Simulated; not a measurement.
The gradient vanishes at this geometry of SiCCl2 (point group Cs).

```xyz
4

Si     0.1793     0.0000    -1.0413
C      0.3587     0.0000     0.6517
Cl    -1.8019     0.0000    -1.6072
Cl     1.2638     0.0000     1.9969
```
Charge 0, spin multiplicity 1.

Is this stationary point a minimum or a saddle point for PBE0-D3(BJ)/def2-TZVP, restricted? Give the evidence from the Hessian.

Minimum. Modes (cm⁻¹): 88, 186, 321, 518, 614, 1238. The finite-difference Hessian keeps the D3 coordination weights fixed. Another start of this set ends 1.64 kcal/mol lower at this level (planar, 4 bonds (1 C with 3 neighbours, 1 Cl with 1 neighbour, 1 Cl with 2 neighbours, 1 Si with 2 neighbours); Cs).
